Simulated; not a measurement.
The numbers below are computed, except where a source is named.
Br4+, configuration [Ar] 3d10 4p1 5p2 (not the ground configuration).

Code: a radial shooting solver on a logarithmic mesh with Libxc functionals. Model: scalar-relativistic Kohn-Sham, exchange-only PBE, spin-unpolarised, spherical densities, finite nucleus; Fermi nuclear charge, rms radius 4.1629 fm.

Energy parts (eV):
total: -70671.791
kinetic: 72243.417
electron-nucleus: -168348.684
Hartree: 27839.151
exchange: -2405.675

Orbitals (lengths in bohr, moments of r in powers of bohr; r(max) is where P^2 peaks):
| orbital | occ. | eigenvalue (eV) | <r^2> | r(max) | <r^4> |
|---|---|---|---|---|---|
| 1s | 2 | -13392.24 | 0.002461 | 0.02791 | 0.00001560 |
| 2s | 2 | -1804.685 | 0.04235 | 0.1592 | 0.003100 |
| 2p | 6 | -1600.459 | 0.03348 | 0.1274 | 0.002247 |
| 3s | 2 | -308.2137 | 0.3481 | 0.4837 | 0.1918 |
| 3p | 6 | -243.6231 | 0.3695 | 0.4805 | 0.2295 |
| 3d | 10 | -136.6061 | 0.4145 | 0.4294 | 0.3578 |
| 4s | 0 | -78.1517 | 2.335 | 1.307 | 8.022 |
| 4p | 1 | -61.9344 | 2.878 | 1.431 | 12.47 |
| 4d | 0 | -38.5675 | 4.775 | 1.785 | 35.56 |
| 5p | 2 | -27.3463 | 12.35 | 3.220 | 210.6 |

The highest occupied level is 5p at -27.346 eV. The configuration is held as typed, so some empty levels lie below it. The density falls to 0.001 e/bohr^3 at r = 4.72 bohr. The electron density at the nucleus is 4.492e+04 e/bohr^3 (large components only).

Time and hardware: the calculation behind this took 0.14 s of wall time on one thread (processor not recorded).
